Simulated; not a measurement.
Geometry optimisation of C2H8N2Si, SMILES `C=N[SiH2]NC`.

```yaml
crystal:
  periodic: [false, false, false]
  atoms:
    - {symbol: C, position_ang: [-0.747840, 2.145869, 1.106472]}
    - {symbol: N, position_ang: [-0.358883, 1.720561, -0.028747]}
    - {symbol: Si, position_ang: [0.951276, 0.532227, -0.234061]}
    - {symbol: N, position_ang: [0.440444, -0.925765, -1.022601]}
    - {symbol: C, position_ang: [-0.387477, -1.946373, -0.401957]}
    - {symbol: H, position_ang: [-1.589120, 2.876458, 1.183715]}
    - {symbol: H, position_ang: [-0.301391, 1.841482, 2.093147]}
    - {symbol: H, position_ang: [1.512358, 0.147821, 1.119750]}
    - {symbol: H, position_ang: [1.968062, 1.187053, -1.121076]}
    - {symbol: H, position_ang: [0.352962, -0.890637, -2.041989]}
    - {symbol: H, position_ang: [-0.162426, -2.000665, 0.684010]}
    - {symbol: H, position_ang: [-1.485650, -1.769792, -0.498590]}
    - {symbol: H, position_ang: [-0.172014, -2.952839, -0.823172]}
basis:
  gaussian: {orbitals: def2-TZVP}
hamiltonian: {xc: pbe0, dispersion: d4}
relax: {f_tol: 0.005, max_steps: 150}
```

```sh
$ dft run in.yaml --threads 4 --pin off --events-out ev --progress --plain --max-ram 10444MiB
```

Output, abridged:

```
Functional definition: PBE0
mean field -13054.91701226 eV, -479.7593512599 hartree, gradient 1.3e-5 eV, S^2 0.000000; 0 other end points of the search recorded, 0 dependent functions left out
relax step   1: F+E_penalty+E_count = -13055.13478029 eV  Δ(F+E_penalty+E_count) = +0.000e0 eV  max|allowed force component| = 9.901e-1 eV/Å  Δτ_max = 0.0000 Å  (31 SCF iters, accepted)
mean field -13054.98457337 eV, -479.7618340851 hartree, gradient 1.0e-5 eV, S^2 0.000000; 0 other end points of the search recorded, 0 dependent functions left out
relax step   2: F+E_penalty+E_count = -13055.20429152 eV  Δ(F+E_penalty+E_count) = -6.951e-2 eV  max|allowed force component| = 3.339e-1 eV/Å  Δτ_max = 0.0509 Å  (33 SCF iters, accepted)
mean field -13054.98712129 eV, -479.7619277192 hartree, gradient 1.1e-5 eV, S^2 0.000000; 0 other end points of the search recorded, 0 dependent functions left out
relax step   3: F+E_penalty+E_count = -13055.20792738 eV  Δ(F+E_penalty+E_count) = -3.636e-3 eV  max|allowed force component| = 3.366e-1 eV/Å  Δτ_max = 0.0565 Å  (34 SCF iters, accepted)
mean field -13054.98964340 eV, -479.7620204053 hartree, gradient 1.0e-5 eV, S^2 0.000000; 0 other end points of the search recorded, 0 dependent functions left out
relax step   4: F+E_penalty+E_count = -13055.21099358 eV  Δ(F+E_penalty+E_count) = -3.066e-3 eV  max|allowed force component| = 2.699e-1 eV/Å  Δτ_max = 0.0325 Å  (33 SCF iters, accepted)
mean field -13054.98867946 eV, -479.7619849812 hartree, gradient 1.0e-5 eV, S^2 0.000000; 0 other end points of the search recorded, 0 dependent functions left out
relax step   5: F+E_penalty+E_count = -13055.21037136 eV  Δ(F+E_penalty+E_count) = +6.222e-4 eV  max|allowed force component| = 2.348e-1 eV/Å  Δτ_max = 0.0525 Å  (33 SCF iters, rejected (line search))
mean field -13054.99335291 eV, -479.7621567271 hartree, gradient 1.0e-5 eV, S^2 0.000000; 0 other end points of the search recorded, 0 dependent functions left out
relax step   6: F+E_penalty+E_count = -13055.21443310 eV  Δ(F+E_penalty+E_count) = -3.440e-3 eV  max|allowed force component| = 3.482e-2 eV/Å  Δτ_max = 0.0207 Å  (33 SCF iters, accepted)
mean field -13054.99347487 eV, -479.7621612092 hartree, gradient 1.0e-5 eV, S^2 0.000000; 0 other end points of the search recorded, 0 dependent functions left out
relax step   7: F+E_penalty+E_count = -13055.21449156 eV  Δ(F+E_penalty+E_count) = -5.846e-5 eV  max|allowed force component| = 3.793e-2 eV/Å  Δτ_max = 0.0173 Å  (34 SCF iters, accepted)
mean field -13054.99350378 eV, -479.7621622713 hartree, gradient 1.0e-5 eV, S^2 0.000000; 0 other end points of the search recorded, 0 dependent functions left out
relax step   8: F+E_penalty+E_count = -13055.21463452 eV  Δ(F+E_penalty+E_count) = -1.430e-4 eV  max|allowed force component| = 1.750e-2 eV/Å  Δτ_max = 0.0048 Å  (35 SCF iters, accepted)
mean field -13054.99347411 eV, -479.7621611812 hartree, gradient 1.0e-5 eV, S^2 0.000000; 0 other end points of the search recorded, 0 dependent functions left out
relax step   9: F+E_penalty+E_count = -13055.21466683 eV  Δ(F+E_penalty+E_count) = -3.232e-5 eV  max|allowed force component| = 8.031e-3 eV/Å  Δτ_max = 0.0047 Å  (34 SCF iters, accepted)
mean field -13054.99344559 eV, -479.7621601331 hartree, gradient 1.0e-5 eV, S^2 0.000000; 0 other end points of the search recorded, 0 dependent functions left out
relax step  10: F+E_penalty+E_count = -13055.21468103 eV  Δ(F+E_penalty+E_count) = -1.420e-5 eV  max|allowed force component| = 5.335e-3 eV/Å  Δτ_max = 0.0047 Å  (35 SCF iters, accepted)
mean field -13054.99341497 eV, -479.7621590077 hartree, gradient 1.0e-5 eV, S^2 0.000000; 0 other end points of the search recorded, 0 dependent functions left out
relax step  11: F+E_penalty+E_count = -13055.21469251 eV  Δ(F+E_penalty+E_count) = -1.148e-5 eV  max|allowed force component| = 6.208e-3 eV/Å  Δτ_max = 0.0059 Å  (34 SCF iters, accepted)
mean field -13054.99334745 eV, -479.7621565266 hartree, gradient 1.0e-5 eV, S^2 0.000000; 0 other end points of the search recorded, 0 dependent functions left out
relax step  12: F+E_penalty+E_count = -13055.21466629 eV  Δ(F+E_penalty+E_count) = +2.622e-5 eV  max|allowed force component| = 2.768e-2 eV/Å  Δτ_max = 0.0069 Å  (35 SCF iters, rejected (line search))
mean field -13054.99343237 eV, -479.7621596472 hartree, gradient 1.0e-5 eV, S^2 0.000000; 0 other end points of the search recorded, 0 dependent functions left out
relax step  13: F+E_penalty+E_count = -13055.21470212 eV  Δ(F+E_penalty+E_count) = -9.606e-6 eV  max|allowed force component| = 3.237e-3 eV/Å  Δτ_max = 0.0035 Å  (35 SCF iters, accepted)
mean field -13054.99343237 eV, -479.7621596472 hartree, gradient 1.0e-5 eV, S^2 0.000000; 1 other end points of the search recorded, 0 dependent functions left out
Total energy: -13055.21473810 eV, -479.7702924826 hartree
Atom 0 at    -0.734268     2.085420     1.100958 Å, force     0.000205    -0.001464    -0.001275 eV/Å
Atom 1 at    -0.371370     1.682765    -0.033562 Å, force    -0.000140     0.002015     0.001440 eV/Å
Atom 2 at     0.932472     0.532781    -0.251839 Å, force     0.000599     0.000497     0.000952 eV/Å
Atom 3 at     0.448793    -0.912299    -1.016041 Å, force    -0.002120    -0.003237     0.001382 eV/Å
Atom 4 at    -0.398722    -1.902743    -0.386658 Å, force     0.001514     0.000795     0.000768 eV/Å
Atom 5 at    -1.561128     2.799117     1.203522 Å, force    -0.000424     0.000478    -0.000152 eV/Å
Atom 6 at    -0.266870     1.765722     2.048411 Å, force     0.000368     0.000192     0.000415 eV/Å
Atom 7 at     1.481613     0.179402     1.093373 Å, force    -0.000054     0.000012    -0.000470 eV/Å
Atom 8 at     1.937243     1.192141    -1.119855 Å, force    -0.000120     0.000051    -0.000152 eV/Å
Atom 9 at     0.405387    -0.923142    -2.022569 Å, force    -0.000575    -0.000011    -0.000251 eV/Å
Atom 10 at    -0.209734    -1.911141     0.690168 Å, force    -0.000069     0.000874    -0.001276 eV/Å
Atom 11 at    -1.470188    -1.716704    -0.531490 Å, force     0.000759     0.000095    -0.001151 eV/Å
Atom 12 at    -0.172929    -2.905919    -0.759517 Å, force     0.000058    -0.000298    -0.000230 eV/Å
Dipole moment:    -0.137720    -0.160471     0.127613 e Å
```

It took 37 s on 4 threads of an Arm Neoverse V2 on a shared host, with 0.54 GiB of host memory at the peak.
